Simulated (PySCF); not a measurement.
Two species compared at the same levels of theory.

First species: C₆H₄ClF₅.
Geometry (GFN2-xTB, Å), atoms numbered from 1 in this order:
```xyz
16
C6H4ClF5 angstrom
C      2.0277   -0.3262   -0.8120
C      1.4371    0.0037    0.3304
Cl     2.2803   -0.2842    1.8202
C      0.1159    0.6212    0.5074
C     -0.2215    1.3466    1.5708
C     -0.9308    0.3629   -0.5599
F     -0.5190    0.6646   -1.8152
F     -2.0373    1.1171   -0.3618
C     -1.3983   -1.1232   -0.5472
F     -0.4401   -1.9487   -0.9691
F     -1.7265   -1.4911    0.6937
F     -2.4623   -1.3155   -1.3201
H      3.0082   -0.7678   -0.8138
H      1.5720   -0.1597   -1.7699
H     -1.1992    1.7820    1.6751
H      0.4863    1.5273    2.3599
```

Second species: C4H16SSi3.
Numbering: `[CH3:1][S:2][CH2:3][CH2:4][SiH2:5][Si@@H:6]([CH3:7])[SiH3:8]` (hydrogens: H9, H10, H11 on C1; H12, H13 on C3; H14, H15 on C4; H16, H17 on Si5; H18 on Si6; H19, H20, H21 on C7; H22, H23, H24 on Si8)

Levels: PBE0/pcSseg-1 for dipole moment, HOMO energy, LUMO energy and HOMO–LUMO gap; GFN2-xTB for rotational constant A and rotational constant C. Geometries: GFN2-xTB. Each structure is a single optimised conformer of the isolated species, non-relativistic unless stated. Electronic properties by PySCF.

The conformers computed, where there is a choice (atom-mapped SMILES and torsion angles):
- `[CH2:1]=[C:2]([Cl:3])[C:4](=[CH2:5])[C:6]([F:7])([F:8])[C:9]([F:10])([F:11])[F:12]`: C1–C2–C4–C5 -155°, C2–C4–C6–F7 -54°, C4–C6–C9–F10 -69°
- `[CH3:1][S:2][CH2:3][CH2:4][SiH2:5][Si@@H:6]([CH3:7])[SiH3:8]`: C1–S2–C3–C4 -66°, S2–C3–C4–Si5 -45°, C3–C4–Si5–Si6 -47°, C4–Si5–Si6–C7 -154°

```json
{"property": "dipole moment", "column X": "1.29 D", "column Y": "1.40 D"}
{"property": "HOMO energy", "column X": "-7.60 eV", "column Y": "-6.47 eV"}
{"property": "LUMO energy", "column X": "-1.83 eV", "column Y": "-0.51 eV"}
{"property": "HOMO–LUMO gap", "column X": "5.77 eV", "column Y": "5.96 eV"}
{"property": "rotational constant A", "column X": "1.296 GHz", "column Y": "1.424 GHz"}
{"property": "rotational constant C", "column X": "0.558 GHz", "column Y": "0.478 GHz"}
```

Problem. Which column belongs to which species?

Solution. Column X is the first species and column Y the second. The first has 16 atoms and 102 electrons, the second 24 and 98.

Problem. How does each property change from the first species to the second?

Solution. dipole moment +0.11 D; HOMO energy +1.13 eV; LUMO energy +1.32 eV; HOMO–LUMO gap +0.19 eV; rotational constant A +0.128 GHz; rotational constant C -0.080 GHz.

On the first: The dipole matches unit charges of opposite sign 0.27 Å apart (1 e·Å = 4.8032 D).

On the second: The dipole matches unit charges of opposite sign 0.29 Å apart (1 e·Å = 4.8032 D). A dipole of 1.40 D is allowed in C1, and pure rotational transitions are dipole-allowed. GFN2-xTB frequencies show an imaginary mode (23i cm⁻¹), so this geometry is no minimum at that level.

Time and hardware: of two timed runs behind this (PBE0/pcSseg-1 NMR shielding; inputs of 16 to 24 atoms), the shorter needed 66 s of wall time and the longer 1.8 min, on one thread of Arm Neoverse N1 or Arm Neoverse V1. The hosts were shared with other jobs, which can slow a run.
